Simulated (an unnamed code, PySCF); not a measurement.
System: CF$_{3}$O$_{2}$S (charge 0, doublet). It need not be the lowest isomer of its formula. 
Geometry from a B3LYP-D3(BJ)/def2-TZVP (unnamed code) optimisation:
SMILES: FC([S](=O)=O)(F)F
```xyz
7

S      1.0595     0.2214    -0.0030
O      1.4891    -0.4178     1.2270
O      1.0503     1.6631    -0.1700
C     -0.7980    -0.3121    -0.2142
F     -1.5151     0.1998     0.7735
F     -1.2341     0.1417    -1.3785
F     -0.8596    -1.6339    -0.1864
```
Charge 0, spin multiplicity 2.

Total electronic energies in hartree. Valence correlation only, unless marked. Open shells are spin-unrestricted. No spin-orbit coupling. Non-relativistic. CBS marks a two-point X^-3 extrapolation of the correlation energy; Hartree-Fock from the larger set. The bracket is a focal-point correction in the basis named.

| level | program | energy (Eh) |
|---|---|---|
| HF/6-31G* | unnamed code | -883.29184 |
| HF-D4/def2-TZVPD | PySCF + dftd4 | -883.60508 |
| BLYP-D3(BJ)/def2-TZVPD | unnamed code + dftd3 | -886.42329 |
| revPBE/def2-TZVPD | unnamed code | -886.22854 |
| r2SCAN-D3(BJ)/def2-TZVPD | unnamed code + dftd3 | -886.22375 |
| BHLYP-D3(BJ)/def2-TZVPD | unnamed code + dftd3 | -886.22829 |
| B2GP-PLYP-D4/def2-TZVPD | unnamed code + dftd4 | -885.91738 |
| B2GP-PLYP/def2-TZVPD | unnamed code | -885.91474 |
| B2PLYP-D4/def2-TZVPD | unnamed code + dftd4 | -886.04699 |
| B2PLYP/def2-TZVPD | unnamed code | -886.04255 |
| RPA@PBE/cc-pV(T+d)Z | unnamed code | -885.77886 |
| MP2/6-31G* | unnamed code | -884.42581 |
| CCSD(T)/cc-pV(D+d)Z | unnamed code | -884.58632 |
| CCSD(T)/cc-pV(T+d)Z | unnamed code | -885.16942 |
| RI-MP2/CBS(cc-pV(T+d)Z,cc-pV(Q+d)Z)+[CCSD(T)-MP2]/cc-pV(T+d)Z | unnamed code | -885.4463 |

Totals of different functionals don't rank their quality; only differences between species are comparable.
